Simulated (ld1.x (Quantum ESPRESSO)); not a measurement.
# Building the TM potential for Ga (LDA (PZ), scalar-relativistic).

Ga, norm-conserving Troullier–Martins (Kleinman–Bylander form), made with ld1.x (Quantum ESPRESSO) 7.5 (LDA (PZ), scalar-relativistic). Core [Ar] 3d10, reference 4s1.75 4p1.25. Waves: 4p (bound): rc 0.65 bohr; 4d channel at 0.15 Ry: rc 1.95 bohr; 4s (bound): rc 2.00 bohr. Local part: the s channel. Core correction: Bessel-smoothed model core inside 0.55 bohr.

All-electron outer shells of the reference configuration (LDA (PZ), scalar-relativistic, ld1.x):

```json
{"shell": "3p", "level (eV)": "-99.16", "outermost node (bohr)": "0.24", "outermost maximum (bohr)": "0.56"}
{"shell": "3d", "level (eV)": "-19.89", "outermost node (bohr)": "–", "outermost maximum (bohr)": "0.53"}
{"shell": "4s", "level (eV)": "-9.47", "outermost node (bohr)": "0.81", "outermost maximum (bohr)": "1.87"}
{"shell": "4p", "level (eV)": "-2.94", "outermost node (bohr)": "0.87", "outermost maximum (bohr)": "2.50"}
```

Does the generator finish with these settings?

No. ld1.x (Quantum ESPRESSO) 7.5 stopped with "run_pseudo: Errors in PS-KS equation": the pseudo-atom solver did not find the valence states with the expected number of nodes, which is the usual sign of a ghost state. The 4p radius of 0.65 bohr lies inside the outermost node of the all-electron wave at 0.87 bohr. Before that it printed "Warning: n=2, l=1 expected 0 nodes, found 1".

Timing: the calculation behind this lasted 0.35 s of wall time on one thread (processor not recorded).
